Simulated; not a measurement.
Consider the substitution at a C–S bond: `CSB(O)Cl` + `NCN` → `CNCN` + `OB(S)Cl`.

Calculated with an electronic-structure code (gas phase, PBE0-D4/def2-TZVP geometries, no zero-point term in ΔE). CCSD(T)/CBS is the MP2 limit (def2-TZVPP, def2-QZVPP) plus CCSD(T) − MP2 in def2-TZVPP, frozen cores. DFT in def2-TZVPP. B3LYP here is the variant with VWN-RPA as its local correlation; programs differ in this. One conformer a species, not always the lowest.

Question: Is it downhill or uphill in electronic energy at CCSD(T)/CBS, and by how much? (Estimate.)

Answer: the program gave: Uphill: ΔE = +5.3 kcal/mol.

Question: What do these levels give: PBE-D4, r2SCAN-D4, B3LYP-D4, ωB97X-V, B2PLYP, PBE, HF/def2-TZVPP, MP2/def2-TZVPP, HF/def2-QZVPP, HF/CBS(def2), MP2/CBS(def2), CCSD/CBS(def2)? (Best estimate.)

Answer: Computed: PBE-D4 5.1, r2SCAN-D4 5.1, B3LYP-D4 4.7, ωB97X-V 4.4, B2PLYP 4.8, PBE 5.1, HF/def2-TZVPP 3.9, MP2/def2-TZVPP 5.1, HF/def2-QZVPP 4.0, HF/CBS(def2) 4.1, MP2/CBS(def2) 6.1, CCSD/CBS(def2) 5.1 kcal/mol.

Largest T1 diagnostic among the species: 0.012.

Wall-clock times of runs on species here (6 to 12 atoms): PBE-D4/def2-TZVPP single point (4 runs), 1.9 to 3.9 s each on 2 to 4 threads; PBE0-D4/def2-TZVP vibrational analysis (3 runs), 65 s to 2.9 min each on 2 threads. The processor was Arm Neoverse V1 (where recorded). Some hosts were shared, and the program was a development build.
